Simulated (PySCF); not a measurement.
A survey of $^{33}$S NMR shifts

- shieldings: GIAO PBE0/pcSseg-1
- coordinates at the GFN2-xTB level
- program: PySCF
- one conformer, no relativistic terms, averaged over atoms made equivalent by symmetry, fast rotation or ring inversion, in vacuum

Shieldings were converted by a linear fit to measured shifts: $^{33}$S: δ = 158.28 − 0.937σ (rms 33.3 ppm, 20 shifts vs sulfate, solution or neat liquid). Occasional misses reach two or three times the rms, and more in compound classes unlike the fitted ones.

(1) Give the $^{33}$S shifts of `C[C@@H]1CC=C(Cl)S[SiH2]1`, `C#C[SiH2][C@@H]1CCCS[SiH2]1`, `C=C/C(C)=C(\Cl)S[SiH3]`, `C=C(Cl)[C@@H]1C[C@@H]1S[SiH3]`, `[SiH3][Si@]1([SiH2]P)[SiH2]CS1`, `CCO[C@@H]([SiH3])O[SiH2]S`.

(2) Match the shifts -88, -359, -453, -532 ppm to `C=C/C=C(/C)S[SiH2]Cl`, `O=CC#CC#C[SiH2]S`, `C#C[SiH2][C@@H]1CCCS[SiH2]1`, `C#CC(=C=S)[SiH2]C=O`.

Results:

(1) 
```json
{"compound": "C[C@@H]1CC=C(Cl)S[SiH2]1", "environment": "sulfur bonded to C, Si, in a 6-membered ring", "δ (ppm)": "-379"}
{"compound": "C#C[SiH2][C@@H]1CCCS[SiH2]1", "environment": "sulfur bonded to C, Si, in a 6-membered ring", "δ (ppm)": "-453"}
{"compound": "C=C/C(C)=C(\\Cl)S[SiH3]", "environment": "sulfur bonded to C, Si", "δ (ppm)": "-334"}
{"compound": "C=C(Cl)[C@@H]1C[C@@H]1S[SiH3]", "environment": "sulfur bonded to C, Si", "δ (ppm)": "-480"}
{"compound": "[SiH3][Si@]1([SiH2]P)[SiH2]CS1", "environment": "sulfur bonded to C, Si, in a 4-membered ring", "δ (ppm)": "-464"}
{"compound": "CCO[C@@H]([SiH3])O[SiH2]S", "environment": "sulfur bonded to Si, H", "δ (ppm)": "-558"}
```

(2) -88: C#CC(=C=S)[SiH2]C=O (thione sulfur); -359: C=C/C=C(/C)S[SiH2]Cl (sulfur bonded to C, Si); -453: C#C[SiH2][C@@H]1CCCS[SiH2]1 (sulfur bonded to C, Si, in a 6-membered ring); -532: O=CC#CC#C[SiH2]S (sulfur bonded to Si, H).

Cost: 10 timed runs behind this (PBE0/pcSseg-1 NMR shielding; inputs of 12 to 21 atoms) needed 28 s to 1.7 min of wall time each (median 85 s), on one thread of various Arm Neoverse and Intel Xeon processors. The hosts were shared, so the times are rough.
